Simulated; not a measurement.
Species: Ar. Configuration: [Ar]. Method: scalar-relativistic Kohn-Sham, PBE, spin-polarised, spherical densities, finite nucleus; Fermi nuclear charge, rms radius 3.4274 fm; computed with a radial shooting solver on a logarithmic mesh with Libxc functionals.

Local quantities along the radius. ELF = 1/(1 + alpha^2) is the electron localisation function; alpha = (tau - tau_W)/tau_unif compares the Pauli kinetic energy density with that of the uniform gas (summed over spins). tau is taken from the large components.

```
   r/bohr * ELF (the largest magnitude, 1, reaches the edge; | marks zero)
 0.003143 |                                                      *
 0.003543 |                                                      *
 0.004027 |                                                      *
 0.004541 |                                                      *
  0.00512 |                                                      *
 0.005772 |                                                      *
 0.006508 |                                                      *
 0.007338 |                                                      *
  0.00834 |                                                      *
 0.009403 |                                                      *
   0.0106 |                                                      *
  0.01195 |                                                      *
  0.01348 |                                                      *
   0.0152 |                                                      *
  0.01727 |                                                      *
  0.01947 |                                                      *
  0.02196 |                                                      *
  0.02476 |                                                      *
  0.02791 |                                                      *
  0.03147 |                                                      *
  0.03577 |                                                      *
  0.04033 |                                                      *
  0.04547 |                                                      *
  0.05127 |                                                     *
  0.05781 |                                                     *
   0.0657 |                                                   *
  0.07408 |                                                *
  0.08352 |                                          *
  0.09417 |                                  *
   0.1062 |                        *
   0.1197 |                *
   0.1361 |             *
   0.1534 |             *
    0.173 |                 *
    0.195 |                        *
   0.2199 |                                *
   0.2479 |                                       *
   0.2818 |                                           *
   0.3177 |                                              *
   0.3582 |                                              *
   0.4039 |                                             *
   0.4554 |                                          *
   0.5175 |                                *
   0.5835 |                 *
   0.6579 |       *
   0.7418 |    *
   0.8364 |        *
    0.943 |                     *
    1.072 |                                     *
    1.208 |                                             *
    1.363 |                                               *
    1.536 |                                               *
    1.732 |                                              *
    1.953 |                                            *
     2.22 |                                        *
    2.503 |                                  *
    2.822 |                          *
    3.181 |                 *
    3.587 |         *
    4.044 |   *
    4.597 | *
    5.183 *
    5.843 *
```

On this mesh the ELF has minima near r = 0.14, 0.74 bohr, which separate the shells, and maxima near 0.36 (0.86), 1.5 (0.88).

Self-consistent cycle (total energy in hartree, residual of the potential): 1: -529.148548, 1e+00; 2: -529.193861, 9e-01; 3: -529.228785, 3e-02; 4: -529.229193, 2e-02; 5: -529.229141, 1e-02; 6: -529.229185, 2e-03; 7: -529.229186, 4e-05; 8: -529.229186, 5e-06; 9: -529.229186, 2e-06; 10: -529.229186, 5e-07; 11: -529.229186, 3e-07; 12: -529.229186, 3e-09.

Timing: the calculation behind this took 0.14 s (wall time) on one thread of Intel Xeon Platinum 8488C. The host was shared with other jobs.
